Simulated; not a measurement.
All-electron atom: Pb+ in [Hg] 6p1. Calculated with a radial shooting solver on a logarithmic mesh with Libxc functionals: Dirac Kohn-Sham, PBE, spin-unpolarised, spherical densities, finite nucleus; open shells fill j = l - 1/2 first; Fermi nuclear charge, rms radius 5.5012 fm.

Radial electron density D(r) = 4 pi r^2 rho(r):

```
   r/bohr * D(r) (the largest magnitude, 152, reaches the edge; | marks zero)
0.0009755 |   *
 0.001333 |      *
 0.001806 |         *
 0.002467 |              *
 0.003344 |                     *
 0.004568 |                            *
 0.006241 |                                    *
 0.008459 |                                         *
  0.01156 |                                          *
  0.01566 |                                        *
   0.0214 |                                     *
  0.02923 |                                          *
  0.03961 |                                                   *
  0.05412 |                                                      *
  0.07335 |                                              *
   0.1002 |                                            *
   0.1369 |                                                   *
   0.1855 |                                        *
   0.2535 |                             *
   0.3435 |                                  *
   0.4693 |                         *
   0.6411 |           *
   0.8689 |        *
    1.187 |     *
    1.609 |  *
    2.198 |*
    3.002 *
    4.069 *
    5.559 *
    7.534 *
```

D(r) has 4 maxima, at r = 0.0108, 0.0496, 0.137, 0.352 bohr, and minima at 0.0212, 0.0882, 0.249 bohr, inside which lie 2.03, 11.05, 29.99 electrons.

The calculation behind this took 0.19 s on one thread (processor not recorded).
